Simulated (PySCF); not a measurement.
Steps of a relaxation of Ce2O(CH3)6

Ce2O(CH3)6 (singlet). PySCF 2.14.0, RKS TPSS, Ce lcecp-2-SVP with ECP46, O def2-SVP, C def2-SVP, H def2-SVP; non-relativistic Hamiltonian with scalar-relativistic core potentials where named; density fitting; no spin-orbit coupling. Origin of the start: template. Columns: position (Å) and force (eV/Å). Energies are counted from the last step; some of the 21 steps are shown. Forces carry noise of the integration grid, about 0.01 to 0.03 eV/Å.

Run from Python with OMP_NUM_THREADS=4. Where DIIS fails, smearing, a level shift and second-order steps follow.
It took 10 min on 4 threads of Arm Neoverse V2, on a shared host, from the converged density of the start.

```xyz
27
step 0  E = 1.429 eV
Ce    0.0000    0.0000    2.0704     0.00    0.00    2.92
Ce    0.0000    0.0000   -2.0704     0.00    0.00   -2.70
O     0.0000    0.0000    0.0000     0.00    0.00    0.03
C    -1.9716    0.0000    3.4409     0.10    0.00   -1.07
H    -2.8565    0.0000    2.8045    -0.80    0.00   -0.09
H    -1.9766   -0.8901    4.0702    -0.05   -0.45    0.33
H    -1.9766    0.8900    4.0702    -0.05    0.45    0.33
C     0.9858   -1.7074    3.4409    -0.04    0.08   -1.07
H     1.4283   -2.4738    2.8045     0.40   -0.69   -0.09
H     1.7591   -1.2668    4.0702     0.41    0.18    0.33
H     0.2175   -2.1568    4.0702    -0.36   -0.26    0.33
C     0.9858    1.7074    3.4409    -0.04   -0.08   -1.07
H     1.4282    2.4738    2.8045     0.40    0.69   -0.09
H     0.2175    2.1568    4.0702    -0.36    0.26    0.33
H     1.7591    1.2668    4.0702     0.41   -0.18    0.33
C    -1.9716    0.0000   -3.4409     0.28    0.00    0.94
H    -1.6833    0.0000   -4.4921     0.21    0.00   -0.49
H    -2.5632   -0.8900   -3.2264    -0.57   -0.46   -0.01
H    -2.5632    0.8900   -3.2264    -0.57    0.46   -0.01
C     0.9858   -1.7074   -3.4409    -0.13    0.23    0.94
H     0.8417   -1.4578   -4.4921    -0.11    0.18   -0.49
H     2.0524   -1.7748   -3.2264     0.68   -0.26   -0.01
H     0.5109   -2.6648   -3.2264    -0.11   -0.72   -0.01
C     0.9858    1.7074   -3.4409    -0.13   -0.23    0.94
H     0.8416    1.4578   -4.4921    -0.11   -0.18   -0.49
H     0.5108    2.6648   -3.2264    -0.11    0.72   -0.01
H     2.0523    1.7748   -3.2264     0.68    0.26   -0.01
```

```xyz
27
step 7  E = 0.188 eV
Ce    0.0000    0.0000    2.1286     0.00    0.00    0.32
Ce    0.0000    0.0000   -2.0854     0.00    0.00   -0.41
O     0.0000    0.0000    0.0244     0.00    0.00   -0.03
C    -2.1872    0.0000    3.1549     0.12    0.00   -0.04
H    -3.1487    0.0000    2.6101     0.01    0.00   -0.13
H    -2.1926   -0.8895    3.8235    -0.02   -0.04    0.03
H    -2.1926    0.8894    3.8235    -0.02    0.04    0.03
C     1.0936   -1.8942    3.1549    -0.06    0.11   -0.04
H     1.5744   -2.7269    2.6101    -0.01    0.01   -0.13
H     1.8666   -1.4541    3.8235     0.04    0.00    0.03
H     0.3260   -2.3435    3.8235    -0.02   -0.04    0.03
C     1.0936    1.8942    3.1549    -0.06   -0.11   -0.04
H     1.5743    2.7269    2.6101    -0.01   -0.01   -0.13
H     0.3260    2.3436    3.8235    -0.02    0.04    0.03
H     1.8666    1.4541    3.8235     0.04    0.00    0.03
C    -2.1708    0.0000   -3.1585     0.12    0.00    0.08
H    -1.8556    0.0000   -4.2276    -0.04    0.00   -0.07
H    -2.8140   -0.8919   -3.0242     0.00   -0.05    0.06
H    -2.8140    0.8918   -3.0242     0.00    0.05    0.06
C     1.0854   -1.8799   -3.1585    -0.06    0.11    0.08
H     0.9278   -1.6069   -4.2276     0.02   -0.03   -0.07
H     2.1794   -1.9910   -3.0242     0.05    0.02    0.06
H     0.6347   -2.8829   -3.0242    -0.04   -0.03    0.06
C     1.0854    1.8800   -3.1585    -0.06   -0.11    0.08
H     0.9277    1.6070   -4.2276     0.02    0.03   -0.07
H     0.6346    2.8829   -3.0242    -0.04    0.03    0.06
H     2.1793    1.9911   -3.0242     0.05   -0.02    0.06
```

```xyz
27
step 13  E = 0.009 eV
Ce    0.0000    0.0000    2.1156     0.00    0.00   -0.16
Ce    0.0000    0.0000   -2.1056     0.00    0.00    0.18
O     0.0000    0.0000    0.0018     0.00    0.00    0.01
C    -2.2538    0.0000    2.9555    -0.05    0.00    0.00
H    -3.0521    0.0000    2.1827     0.04    0.00    0.04
H    -2.4203   -0.8935    3.5988    -0.01    0.01   -0.02
H    -2.4203    0.8934    3.5988    -0.01   -0.01   -0.02
C     1.1269   -1.9518    2.9555     0.03   -0.05    0.00
H     1.5261   -2.6432    2.1827    -0.02    0.03    0.04
H     1.9839   -1.6493    3.5988    -0.01   -0.02   -0.02
H     0.4364   -2.5428    3.5988     0.02    0.00   -0.02
C     1.1269    1.9518    2.9555     0.03    0.05    0.00
H     1.5260    2.6432    2.1827    -0.02   -0.03    0.04
H     0.4364    2.5428    3.5988     0.02    0.00   -0.02
H     1.9839    1.6493    3.5988    -0.01    0.02   -0.02
C    -2.2623    0.0000   -2.9477     0.00    0.00   -0.07
H    -2.1952    0.0000   -4.0622    -0.04    0.00    0.06
H    -2.8594   -0.8932   -2.6649     0.01    0.01    0.00
H    -2.8594    0.8931   -2.6649     0.01   -0.01    0.00
C     1.1312   -1.9592   -2.9477     0.00    0.00   -0.07
H     1.0976   -1.9011   -4.0622     0.02   -0.04    0.06
H     2.2032   -2.0297   -2.6649    -0.02    0.01    0.00
H     0.6562   -2.9229   -2.6649     0.00    0.02    0.00
C     1.1311    1.9592   -2.9477     0.00    0.00   -0.07
H     1.0976    1.9011   -4.0622     0.02    0.04    0.06
H     0.6561    2.9229   -2.6649     0.00   -0.02    0.00
H     2.2032    2.0297   -2.6649    -0.02   -0.01    0.00
```

Problem. Where does the relaxation end?

Solution. It converges at step 20 in C3v:
```xyz
27
step 20  E = 0
Ce    0.0000    0.0000    2.1049
Ce    0.0000    0.0000   -2.0999
O     0.0000    0.0000   -0.0001
C    -2.2735    0.0000    2.9004
H    -3.0322    0.0000    2.0904
H    -2.4736   -0.8938    3.5319
H    -2.4736    0.8937    3.5319
C     1.1368   -1.9689    2.9004
H     1.5162   -2.6260    2.0904
H     2.0108   -1.6953    3.5319
H     0.4628   -2.5890    3.5319
C     1.1367    1.9689    2.9004
H     1.5161    2.6260    2.0904
H     0.4627    2.5891    3.5319
H     2.0108    1.6953    3.5319
C    -2.2810    0.0000   -2.8975
H    -2.2930    0.0000   -4.0108
H    -2.8588   -0.8921   -2.5739
H    -2.8588    0.8920   -2.5739
C     1.1405   -1.9754   -2.8975
H     1.1465   -1.9858   -4.0108
H     2.2020   -2.0297   -2.5739
H     0.6569   -2.9218   -2.5739
C     1.1405    1.9754   -2.8975
H     1.1465    1.9858   -4.0108
H     0.6568    2.9218   -2.5739
H     2.2019    2.0298   -2.5739
```

Problem. How did the contacts change?

Solution. 
```json
{"contact": "Ce1–O3 (O)", "start (Å)": "2.070", "end (Å)": "2.105"}
{"contact": "Ce1–C4 (CH3)", "start (Å)": "2.401", "end (Å)": "2.409"}
{"contact": "Ce1–C8 (CH3)", "start (Å)": "2.401", "end (Å)": "2.409"}
{"contact": "Ce1–C12 (CH3)", "start (Å)": "2.401", "end (Å)": "2.409"}
{"contact": "Ce2–C16 (CH3)", "start (Å)": "2.401", "end (Å)": "2.416"}
{"contact": "Ce2–C20 (CH3)", "start (Å)": "2.401", "end (Å)": "2.416"}
{"contact": "Ce2–C24 (CH3)", "start (Å)": "2.401", "end (Å)": "2.416"}
{"contact": "Ce2–O3 (O)", "start (Å)": "2.070", "end (Å)": "2.100"}
```


No frequency check is given that shows the relaxed geometry to be a minimum.
